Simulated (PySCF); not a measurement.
A GIAO shielding run with PySCF 2.14 (density fitting, non-relativistic, gas phase) on SMILES [C@@H]1(C#N)C[SiH2][SiH2][C@@H]1F, C4H8FNSi2:

```
$ OMP_NUM_THREADS=1 python probes_run.py task.json out

{"job": {"kind": "nmr", "xc": "PBE0", "basis": "pcSseg-1"}, "charge": 0, "multiplicity": 1}
N      2.421515    -2.580123     0.015090
C      1.637028    -1.770446     0.205744
C      0.641463    -0.745995     0.424046
C     -0.664018    -1.121801    -0.295709
Si    -1.906244     0.334641    -0.147491
Si    -0.251982     1.933356     0.159635
C      1.161096     0.621029    -0.047535
F      1.463373     0.550320    -1.401355
H      0.467921    -0.672385     1.506259
H     -0.435306    -1.313552    -1.346060
H     -1.049682    -2.054399     0.116646
H     -2.775915     0.097304     1.013024
H     -2.748047     0.391902    -1.343751
H      0.007348     2.980362    -0.825219
H     -0.082866     2.499473     1.504401
H      2.106719     0.859259     0.450863
```

Hardware: 1 thread of an Intel Xeon Platinum 8488C, shared host. The job also computes population analyses, field gradients, ring-centre shieldings.

Question: How large is the calculation?

Answer: 76 electrons, 190 basis functions and 1027 auxiliary functions.

Question: How long does it take, and how much memory does it need?

Answer: 47 s of wall time, with 14 SCF cycles and 5 response iterations; peak memory 0.85 GiB. Times on a shared host scatter by some tens of per cent.
